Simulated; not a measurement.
All-electron atom: Pr2+ in [Xe] 4f2.5 5f0.5 (fractional occupations, a model configuration). Method: scalar-relativistic Kohn-Sham, SOGGA, spin-polarised, spherical densities, point nucleus; open shells are filled with parallel spins first (spin-orbit coupling, left out, can overturn this in heavy ions); computed with a radial shooting solver on a logarithmic mesh with Libxc functionals.

Normalised radial functions P(r) = r R(r), r in bohr:

r           5s up    5d up
0.003603   0.0964   0.0001
0.004228   0.1067   0.0001
0.004961   0.1172   0.0001
0.005822   0.1273   0.0002
0.006832   0.1367   0.0003
0.008018   0.1445   0.0005
0.009409   0.1499   0.0008
0.01104    0.1516   0.0012
0.01296    0.1483   0.0019
0.01521    0.1384   0.0029
0.01784    0.1206   0.0044
0.02094    0.0934   0.0066
0.02457    0.0560   0.0099
0.02884    0.0086   0.0147
0.03384   -0.0472   0.0214
0.03971   -0.1077   0.0307
0.0466    -0.1665   0.0433
0.05469   -0.2148   0.0599
0.06418   -0.2414   0.0808
0.07531   -0.2351   0.1059
0.08838   -0.1871   0.1341
0.1037    -0.0950   0.1631
0.1217     0.0327   0.1885
0.144      0.1811   0.2049
0.169      0.2998   0.2032
0.1983     0.3556   0.1772
0.2327     0.3152   0.1221
0.2731     0.1684   0.0382
0.3204    -0.0592  -0.0667
0.376     -0.3052  -0.1765
0.4413    -0.4848  -0.2684
0.5178    -0.5203  -0.3176
0.6077    -0.3742  -0.3047
0.7131    -0.0708  -0.2221
0.8369     0.3101  -0.0775
0.9821     0.6641   0.1083
1.152      0.9014   0.3065
1.352      0.9766   0.4869
1.587      0.8968   0.6229
1.863      0.7121   0.6958
2.186      0.4905   0.6985
2.565      0.2915   0.6373
3.01       0.1481   0.5318
3.532      0.0635   0.4050
4.145      0.0222   0.2759
4.864      0.0062   0.1712
5.708      0.0014   0.0952
6.699      0.0002   0.0454
7.861      0.0000   0.0176
9.225      0.0000   0.0054
10.83      0.0000   0.0013
12.7       0.0000   0.0002
14.91      0.0000   0.0000
17.5       0.0000   0.0000
20.53      0.0000   0.0000

5s up: eigenvalue -56.542 eV, 4 radial nodes at r = 0.0296, 0.117, 0.308, 0.736 bohr, <r> = 1.48 bohr, 90 % of the charge inside 2.13 bohr. 5d up (empty): eigenvalue -16.331 eV, 2 radial nodes at r = 0.290, 0.897 bohr, <r> = 2.46 bohr, 90 % of the charge inside 3.71 bohr.

Timing: the run behind this needed 0.44 s on one thread (processor not recorded).
